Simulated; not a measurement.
Hs97+, configuration [Ne] 3s1 (the NIST ground configuration).

All-electron calculation, Dirac Kohn-Sham, PBEsol, spin-unpolarised, spherical densities, point nucleus. Program: a radial shooting solver on a logarithmic mesh with Libxc functionals.

Energy parts (hartree):
total: -27619.1093
kinetic: 42633.7054
electron-nucleus: -71524.4464
Hartree: 1518.9136
exchange-correlation: -247.2819

Orbitals (lengths in bohr, moments of r in powers of bohr; r(max) is where P^2 peaks; r(90%) holds 90 % of the orbital's charge):
orbital  occ.  eigenvalue (hartree)    r(max)      <r>       <r^4>  r(90%)
1s1/2       2             -6828.504  0.005742  0.01043   7.681e-08  0.0198
2s1/2       2             -1673.589   0.03672  0.04248   9.007e-06  0.0683
2p1/2       2             -1638.833   0.02456  0.03338   4.813e-06  0.0580
2p3/2       4             -1303.769   0.03571  0.04569  0.00001259  0.0742
3s1/2       1             -677.8544    0.1015   0.1061   0.0002559   0.157

The highest occupied level is 3s1/2 at -18445.4 eV. For comparison, the ionisation energy in NIST's Atomic Spectra Database is 18400 eV (theoretical). In exact Kohn-Sham theory the highest level is minus the ionisation energy, but local and semilocal functionals leave it too shallow, through self-interaction and a potential that decays too fast; potentials with the right tail come closer. Summed over all electrons, <r^2> = 0.03085 bohr^2, which gives a Langevin (diamagnetic) susceptibility term of -0.0244 x 10^-6 cm^3/mol. The density falls to 0.001 e/bohr^3 at r = 0.32 bohr.

Beside tabulated values, note that spin-unpolarised runs miss the spin-polarisation part of the exchange energy of open shells.

Cost: the calculation behind this took 0.04 s (wall time) on one thread (processor not recorded).
